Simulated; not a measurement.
`CCCNC` + `[OH][Ti]([F])([Cl])[SeH]` → `C[O][Ti]([F])([Cl])[SeH]` + `CCCN`  (substitution at a C–N bond)

Calculated with an electronic-structure code (gas phase, PBE0-D4/def2-TZVP geometries, no zero-point term in ΔE). CCSD(T)/CBS is the MP2 limit (def2-TZVPP, def2-QZVPP) plus CCSD(T) − MP2 in def2-TZVPP, frozen cores. DFT in def2-TZVPP. B3LYP here is the variant with VWN-RPA as its local correlation; programs differ in this. For Se, Ti outer-core shells are correlated without core-valence functions, which leaves a few kJ/mol of doubt a bond. Scalar relativity is left out up to krypton. One conformer a species, not always the lowest.

```json
{"level": "B3LYP-D4", "ΔE (kJ/mol)": "0.1"}
{"level": "ωB97X-V", "ΔE (kJ/mol)": "5.0"}
{"level": "r2SCAN", "ΔE (kJ/mol)": "1.9"}
{"level": "B3LYP", "ΔE (kJ/mol)": "-2.7"}
{"level": "SCS-MP2/def2-TZVPP", "ΔE (kJ/mol)": "-0.1"}
{"level": "CCSD(T)/def2-TZVPP", "ΔE (kJ/mol)": "1.0"}
{"level": "HF/def2-QZVPP", "ΔE (kJ/mol)": "-2.6"}
{"level": "CCSD/CBS(def2)", "ΔE (kJ/mol)": "5.1"}
```

(1) What does CCSD(T)/CBS give? (An estimate is asked.)

Largest T1 diagnostic among the species: 0.023, so the coupled-cluster value is less sure than usual.

Answers

(1) Computed: +3.2 kJ/mol. The listed levels differ from it by -3.1, 1.8, -1.3, -5.9, -3.3, -2.2, -5.8, 1.9 kJ/mol.

In def2-TZVPP, CCSD(T) changes the Hartree–Fock value by +3.7 kJ/mol (the triples alone add −1.9 kJ/mol) and MP2 changes it by +4.5 kJ/mol.

CCSD(T)/CBS has its own doubt, a few kJ/mol and more with outer-core shells, so smaller differences from it don't rank the levels.

Wall times of runs on species here (7 to 16 atoms): PBE0-D4/def2-TZVPP single point (4 runs), 2.2 to 7.5 s each on 2 to 4 threads, plus one NVIDIA H100 GPU for one of the runs; PBE0-D4/def2-TZVP vibrational analysis, 2.6 min on 4 threads. They ran on various AMD EPYC, Arm Neoverse and Intel Xeon processors. The hosts and some GPUs were shared with other jobs. The program was a development build.
